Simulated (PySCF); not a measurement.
sodium atom (Na), doublet.

Input for PySCF:
```python
from pyscf import gto, scf, dft

mol = gto.M(
    atom='''
Na    0.00000000    0.00000000    0.00000000
''',
    basis='6-31g*',
    spin=1,
    verbose=4,
)

mf = dft.UKS(mol)
mf.xc = 'mn15'
mf.kernel()
```

### Question
What does this run give for the HOMO energy?

### Answer

* **HOMO energy**: -3.53 eV

This value belongs to the state on which the SCF converged, which isn't shown to be the lowest.
